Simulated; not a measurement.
Program: an electronic-structure code.

input.yaml

```yaml
crystal:
  periodic: [false, false, false]
  atoms:
    - { symbol: Hf, position_ang: [-0.008303, -0.174895, -0.80705] }
    - { symbol: Cl, position_ang: [1.811508, -1.327847, 0.19777] }
    - { symbol: F, position_ang: [0.000194, -0.600668, -2.672672] }
    - { symbol: F, position_ang: [-1.709796, -0.752336, -0.129549] }
    - { symbol: F, position_ang: [0.173178, 1.733099, -0.688251] }
    - { symbol: H, position_ang: [0.176015, 0.339403, 2.100393] }
    - { symbol: H, position_ang: [-0.442795, 0.783344, 1.999259] }
basis:
  gaussian: { orbitals: def2-SVP }
hamiltonian:
  xc: blyp
  dispersion: d4
neb:
  order_check: false
  images: 7
  f_tol: 0.05
  max_iterations: 8
  initial_path: linear
  final_atoms:
    - { symbol: Hf, position_ang: [0.18080809, 0.37503385, -0.7265165] }
    - { symbol: Cl, position_ang: [2.29567551, 0.09244171, 0.31243793] }
    - { symbol: F, position_ang: [-0.60756352, -1.31043382, -1.19893625] }
    - { symbol: F, position_ang: [-1.01860718, 1.43922055, 0.33422347] }
    - { symbol: F, position_ang: [0.46093007, 1.32724353, -2.36320652] }
    - { symbol: H, position_ang: [-0.41403932, -1.25724794, 1.78534731] }
    - { symbol: H, position_ang: [-0.89720266, -0.66615788, 1.85655056] }
  n_images: 5
```

Launched with:

```bash
$ dft run input.yaml --threads 2 --pin off --max-ram 3072MiB --backend cpu --events-out ev --progress --plain --runs-dir out
```

Problem. Does this input run?

Solution. The program refused the input.

```
Error: YAML parse error: error: line 30 column 3: unknown field `n_images`, expected one of images, spring, climbing, order_check, relax_end_points, f_tol, exx_force_gate, max_iterations, max_displacement, density_extrapolation, optimiser, initial_path, freeze_fraction, magnetization_jump, magnetization_bend, levels_near_fermi, parallel_images, constraints, final_atoms
  --> <input>:30:3
   |
28 |     - { symbol: H, position_ang: [-0.41403932, -1.25724794, 1.78534…
29 |     - { symbol: H, position_ang: [-0.89720266, -0.66615788, 1.85655…
30 |   n_images: 5
   |   ^ unknown field `n_images`, expected one of images, spring, climbing, order_check, relax_end_points, f_tol, exx_force_gate, max_iterations, max_displacement, density_extrapolation, optimiser, initial_path, freeze_fraction, magnetization_jump, magnetization_bend, levels_near_fermi, parallel_images, constraints, final_atoms
```

The BLYP-D4/def2-SVP path search behind this (7 atoms in its input) lasted 0.02 s of wall time on 2 threads of Arm Neoverse V2. The host was shared, and the program was a development build.
